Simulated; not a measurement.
The numbers below are computed, except where a source is named.
Dynamic dipole polarisability and lines of the promethium ion Pm25+, [Kr]. Level of theory: scalar-relativistic Kohn-Sham, LDA (Slater exchange, Perdew-Wang correlation), spin-unpolarised, spherical densities, finite nucleus; Fermi nuclear charge, rms radius of each element as measured or else 0.836 A^(1/3) + 0.57 fm (a radial shooting solver on a logarithmic mesh with Libxc functionals). Time-dependent linear response with the Hartree and adiabatic LDA kernel, continuum included through the Sternheimer equations, no spin-orbit coupling, so fine structure and intercombination lines are absent. Lines are the poles of the dipole polarisability below minus the highest occupied eigenvalue, found on a grid refined at the orbital gaps; the lowest seven at most are given, and weak or close lines can be missed. The first line takes the name of the lowest orbital gap if no other gap lies below it; otherwise a line is named after a gap within 0.6 % of it, if that gap stands alone.

photon energy (eV),alpha (bohr^3)
0,0.1340
74.579,0.1733
164.07,-0.5723
253.57,-0.04246
343.06,0.02141
432.56,0.01390
522.05,-0.01591
611.55,0.07710
701.05,-0.07988
790.54,-0.01036
880.04,0.03026

Lines (eV, oscillator strength): 149.73 (8.281 nm, 4p-4d), f = 3.58; 364.47 (3.402 nm, 4p-5s), f = 0.622; 458.42 (2.705 nm, 4p-5d), f = 0.720; 492.33 (2.518 nm, 4s-5p), f = 0.322; 565.07 (2.194 nm, 4p-6s), f = 0.134; 613.93 (2.020 nm, 4p-6d), f = 0.318; 671.25 (1.847 nm, unassigned), f = 0.0441. Higher lines, where found, are left out when the end of the mesh affects them. Those listed give 94 % of the static polarisability (sum of f/w^2). Orbital energy gaps for comparison: 4p-4d 122.68 eV; 4p-5s 363.53 eV; 4p-5d 457.07 eV; 4s-5p 491.12 eV; 4p-6s 564.64 eV.

Cost: the calculation behind this needed 5.5 s on one thread (processor not recorded).
